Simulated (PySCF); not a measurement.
NICS in rings of unrelated molecules.

Definitions: NICS(0) = −σiso at the ring centroid; NICS(1) = −σiso and NICS(1)zz = −σzz at ±1 Å along the ring normal z. Level: GIAO PBE0/pcSseg-1 (PySCF, non-relativistic, gas phase) on the GFN2-xTB geometries, one conformer each. Atom numbers follow the mapped SMILES.

Question: Order these rings by mean NICS(1)zz, lowest (most negative) first (ppm).
A. ring C3–Si4–S5–C6–S7–C8 in `[CH3:1][CH2:2][C@@H:3]1[SiH2:4][S:5][CH2:6][S:7][C@H:8]1[F:9]`
B. ring Si3–N4–C5–C6–N10 in `[CH:1]#[C:2][Si@@H:3]1[NH:4][CH2:5][C@@H:6]([CH:7]([CH3:8])[CH3:9])[NH:10]1`
C. ring C3–P4–C5–S6–C7 in `[N:1]#[C:2][c:3]1[p:4][cH:5][s:6][c:7]1[Cl:8]`
D. ring C5–C7–C8–O9–Si10 in `[CH3:1][S:2](=[O:3])(=[O:4])[C@:5]1([SiH3:6])[CH:7]=[CH:8][O:9][SiH2:10]1`
E. ring C5–C6–C7–C9 in `[CH2:1]=[C:2]([O:3][CH3:4])[C@@H:5]1[CH:6]=[C:7]([CH3:8])[CH2:9]1`
F. ring C4–C5–C6–C7–C8–C10 in `[O:1]=[C:2]([Cl:3])[c:4]1[cH:5][cH:6][cH:7][c:8]([F:9])[cH:10]1`

Answer: F (-27.0), C (-21.8), D (-3.4), B (-2.2), E (-0.4), A (5.7).

| SMILES | ring | NICS(0) | NICS(1) | NICS(1)zz | HOMA | rms pucker (Å) | ring atoms with four or more neighbours |
| --- | --- | --- | --- | --- | --- | --- | --- |
| O=C(Cl)c1cccc(F)c1 | 6-membered carbocycle; formal bonds all aromatic | -10.2 | -11.4 | -27.0 | 0.99 | 0.00 | 0 |
| N#Cc1pcsc1Cl | 5-membered ring with P and S; formal bonds all aromatic | -11.4 | -10.5 | -21.8 | 0.72 | 0.00 | 0 |
| CS(=O)(=O)[C@]1([SiH3])C=CO[SiH2]1 | 5-membered ring with O and Si; formal bonds 1 double, 4 single | -3.5 | -2.5 | -3.4 | – | 0.01 | 2 |
| C#C[Si@@H]1NC[C@@H](C(C)C)N1 | 5-membered ring with 2 N and Si; formal bonds all single | -7.6 | -2.9 | -2.2 | – | 0.14 | 3 |
| C=C(OC)[C@@H]1C=C(C)C1 | 4-membered carbocycle; formal bonds 1 double, 3 single | -0.3 | -2.6 | -0.4 | – | 0.01 | 2 |
| CC[C@@H]1[SiH2]SCS[C@H]1F | 6-membered ring with 2 S and Si; formal bonds all single | -1.7 | -1.3 | 5.7 | – | 0.33 | 4 |

NICS(0) gives another order. The isotropic NICS(1) gives another order. HOMA uses Krygowski's 1993 parameters; it is left out where a ring has a four-coordinate atom, a triple bond, no multiple bond or a kind of bond without parameters. NICS(1) and NICS(1)zz are means over the two faces.

Cost: 6 timed runs behind this (PBE0/pcSseg-1 NMR shielding; inputs of 9 to 24 atoms) took 30 to 99 s of wall time each (median 52 s), on one thread of Arm Neoverse N1 or Arm Neoverse V1 (where recorded). Some hosts were shared with other jobs, which can slow a run.
